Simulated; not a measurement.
Md I, 101 electrons, occupied as [Rn] 5f12 6d1 7s2 (not the ground configuration).

Calculated with a radial shooting solver on a logarithmic mesh with Libxc functionals: Dirac Kohn-Sham, BLYP, spin-unpolarised, spherical densities, finite nucleus; open shells are shared between the two j in proportion to 2j + 1; Fermi nuclear charge, rms radius 5.89 fm (estimated from 0.836 A^(1/3) + 0.57 fm).

Energy parts (eV):
part                       energy
total                  -974504.18
kinetic                1263359.58
electron-nucleus      -2580470.74
Hartree                 358202.50
exchange-correlation    -15595.52

Orbitals (lengths in bohr, moments of r in powers of bohr; r(max) is where P^2 peaks):
orbital     occ.  eigenvalue (eV)      <r^2>    r(max)
1s1/2          2        -145780.3  0.0001990  0.006778
2s1/2          2        -28248.11   0.002882   0.04183
2p1/2          2        -27376.08   0.001934   0.02891
2p3/2          4        -21216.50   0.003088   0.03909
3s1/2          2        -7337.945    0.01874    0.1188
3p1/2          2        -6928.007    0.01663    0.1092
3p3/2          4        -5474.531    0.02264    0.1292
3d3/2          4        -4828.793    0.01678   0.09854
3d5/2          6        -4551.723    0.01835    0.1037
4s1/2          2        -1968.430    0.08530    0.2633
4p1/2          2        -1776.129    0.08393    0.2583
4p3/2          4        -1379.787     0.1094    0.2959
4d3/2          4        -1076.240     0.1062    0.2824
4d5/2          6        -1006.292     0.1139    0.2927
4f5/2          6        -606.2406     0.1025    0.2437
4f7/2          8        -586.6920     0.1060    0.2481
5s1/2          2        -457.0769     0.3466    0.5344
5p1/2          2        -376.8575     0.3680    0.5444
5p3/2          4        -273.1019     0.4804    0.6189
5d3/2          4        -155.6034     0.5770    0.6534
5d5/2          6        -140.2772     0.6228    0.6765
6s1/2          2         -65.4901      1.669     1.116
6p1/2          2         -41.2234      2.072     1.204
6p3/2          4         -24.9626      3.037     1.422
5f5/2    5.14286         -11.1888      1.306    0.7926
5f7/2    6.85714          -8.9391      1.414    0.8095
7s1/2          2          -4.8657      14.57     2.990
6d3/2        0.4          -1.8190      11.60     2.058
6d5/2        0.6          -1.2049      15.29     2.246

The highest occupied level is 6d5/2 at -1.205 eV. Summed over all electrons, <r^2> = 92.11 bohr^2, which gives a Langevin (diamagnetic) susceptibility term of -72.9 x 10^-6 cm^3/mol.

The run behind this needed 0.17 s of wall time on one thread (processor not recorded).
